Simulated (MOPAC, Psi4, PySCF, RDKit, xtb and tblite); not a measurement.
Torsional profile of SMILES [SiH3]CC[SiH3]. Scanned: dihedral Si1–C2–C3–Si4; all other coordinates were relaxed at GFN2-xTB. Points at φ and −φ are mirror images.

Atom numbering (GFN2-xTB optimised geometry, Å):
```
14

Si    -2.2772    -0.3659     0.1867
C     -0.5351     0.0924    -0.4227
C      0.5355    -0.0945     0.6537
Si     2.2770     0.3671     0.0449
H     -3.2451    -0.1560    -0.8916
H     -2.2920    -1.7721     0.5976
H     -2.6254     0.4758     1.3343
H     -0.5242     1.1304    -0.7627
H     -0.2772    -0.5140    -1.2938
H      0.2769     0.5107     1.5254
H      0.5257    -1.1328     0.9925
H      2.6274    -0.4743    -1.1023
H      3.2450     0.1599     1.1236
H      2.2887     1.7732    -0.3667
```

- RMP2/6-31G* = restricted MP2 (frozen core)/6-31G*, spherical d // GFN2-xTB (PySCF)
- MMFF94 // GFN2-xTB (RDKit)
- UFF // GFN2-xTB (RDKit)
- AM1, restricted, heats of formation // GFN2-xTB (MOPAC)
- GFN2-xTB (xtb and tblite)
- PBE-D3(BJ)/def2-TZVP // GFN2-xTB (Psi4)

Energies in kJ/mol, each method relative to its own lowest point.

```json
[
 {"φ / °": "-160", "RMP2/6-31G*": "2.8", "MMFF94": "4.9", "UFF": "4.5", "AM1": "2.1", "GFN2-xTB": "2.5", "PBE-D3(BJ)/def2-TZVP": "2.1"},
 {"φ / °": "-140", "RMP2/6-31G*": "9.1", "MMFF94": "12.3", "UFF": "13.8", "AM1": "3.2", "GFN2-xTB": "8.0", "PBE-D3(BJ)/def2-TZVP": "6.7"},
 {"φ / °": "-120", "RMP2/6-31G*": "12.5", "MMFF94": "14.4", "UFF": "17.9", "AM1": "3.1", "GFN2-xTB": "10.9", "PBE-D3(BJ)/def2-TZVP": "9.2"},
 {"φ / °": "-100", "RMP2/6-31G*": "9.3", "MMFF94": "7.1", "UFF": "11.9", "AM1": "0.8", "GFN2-xTB": "7.9", "PBE-D3(BJ)/def2-TZVP": "6.8"},
 {"φ / °": "-80", "RMP2/6-31G*": "5.6", "MMFF94": "0.0", "UFF": "6.0", "AM1": "0.0", "GFN2-xTB": "4.0", "PBE-D3(BJ)/def2-TZVP": "3.9"},
 {"φ / °": "-60", "RMP2/6-31G*": "5.0", "MMFF94": "4.5", "UFF": "9.0", "AM1": "2.6", "GFN2-xTB": "3.8", "PBE-D3(BJ)/def2-TZVP": "3.2"},
 {"φ / °": "-40", "RMP2/6-31G*": "10.4", "MMFF94": "18.3", "UFF": "21.6", "AM1": "9.1", "GFN2-xTB": "8.8", "PBE-D3(BJ)/def2-TZVP": "6.8"},
 {"φ / °": "-20", "RMP2/6-31G*": "19.9", "MMFF94": "32.5", "UFF": "37.0", "AM1": "15.4", "GFN2-xTB": "16.9", "PBE-D3(BJ)/def2-TZVP": "13.9"},
 {"φ / °": "0", "RMP2/6-31G*": "27.0", "MMFF94": "39.1", "UFF": "44.2", "AM1": "17.9", "GFN2-xTB": "21.5", "PBE-D3(BJ)/def2-TZVP": "19.3"},
 {"φ / °": "20", "RMP2/6-31G*": "19.9", "MMFF94": "32.5", "UFF": "37.0", "AM1": "15.4", "GFN2-xTB": "16.9", "PBE-D3(BJ)/def2-TZVP": "13.9"},
 {"φ / °": "40", "RMP2/6-31G*": "10.4", "MMFF94": "18.3", "UFF": "21.6", "AM1": "9.1", "GFN2-xTB": "8.8", "PBE-D3(BJ)/def2-TZVP": "6.8"},
 {"φ / °": "60", "RMP2/6-31G*": "5.0", "MMFF94": "4.5", "UFF": "9.0", "AM1": "2.6", "GFN2-xTB": "3.8", "PBE-D3(BJ)/def2-TZVP": "3.2"},
 {"φ / °": "80", "RMP2/6-31G*": "5.6", "MMFF94": "0.0", "UFF": "6.0", "AM1": "0.0", "GFN2-xTB": "4.0", "PBE-D3(BJ)/def2-TZVP": "3.9"},
 {"φ / °": "100", "RMP2/6-31G*": "9.3", "MMFF94": "7.1", "UFF": "11.9", "AM1": "0.8", "GFN2-xTB": "7.9", "PBE-D3(BJ)/def2-TZVP": "6.8"},
 {"φ / °": "120", "RMP2/6-31G*": "12.5", "MMFF94": "14.4", "UFF": "17.9", "AM1": "3.1", "GFN2-xTB": "10.9", "PBE-D3(BJ)/def2-TZVP": "9.2"},
 {"φ / °": "140", "RMP2/6-31G*": "9.1", "MMFF94": "12.3", "UFF": "13.8", "AM1": "3.2", "GFN2-xTB": "8.0", "PBE-D3(BJ)/def2-TZVP": "6.7"},
 {"φ / °": "160", "RMP2/6-31G*": "2.8", "MMFF94": "4.9", "UFF": "4.5", "AM1": "2.1", "GFN2-xTB": "2.5", "PBE-D3(BJ)/def2-TZVP": "2.1"},
 {"φ / °": "180", "RMP2/6-31G*": "0.0", "MMFF94": "1.2", "UFF": "0.0", "AM1": "1.6", "GFN2-xTB": "0.0", "PBE-D3(BJ)/def2-TZVP": "0.0"}
]
```

Root-mean-square difference from the PBE-D3(BJ)/def2-TZVP profile, itself a level with limits, after the best constant shift (kJ/mol): RMP2/6-31G* 1.9, MMFF94 7.1, UFF 7.6, AM1 3.0, GFN2-xTB 0.9.

MMFF94 has few fitted parameters for silicon.
